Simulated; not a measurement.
Species: S7+. Configuration: [He] 2s2 2p5 (the NIST ground configuration). Method: scalar-relativistic Kohn-Sham, PBEsol, spin-polarised, spherical densities, finite nucleus; open shells are filled with parallel spins first; Fermi nuclear charge, rms radius 3.2611 fm; computed with a radial shooting solver on a logarithmic mesh with Libxc functionals.

Radial electron density D(r) = 4 pi r^2 rho(r):

```
   r/bohr * D(r) (the largest magnitude, 18.3, reaches the edge; | marks zero)
 0.007604 |    *
 0.009287 |      *
  0.01134 |        *
  0.01374 |            *
  0.01679 |                *
   0.0205 |                     *
  0.02504 |                            *
  0.03035 |                                   *
  0.03706 |                                          *
  0.04527 |                                                *
  0.05529 |                                                     *
    0.067 |                                                      *
  0.08183 |                                                    *
  0.09995 |                                              *
   0.1221 |                                       *
   0.1479 |                                  *
   0.1807 |                                 *
   0.2207 |                                     *
   0.2674 |                                           *
   0.3266 |                                              *
   0.3989 |                                            *
   0.4872 |                                  *
   0.5903 |                      *
    0.721 |           *
   0.8806 |   *
    1.076 |*
    1.303 *
    1.592 *
```

D(r) has 2 maxima, at r = 0.0654, 0.337 bohr, and minima at 0.169 bohr, inside which lie 2.20 electrons.

Run time: the run behind this needed 0.08 s of wall time on one thread (processor not recorded).
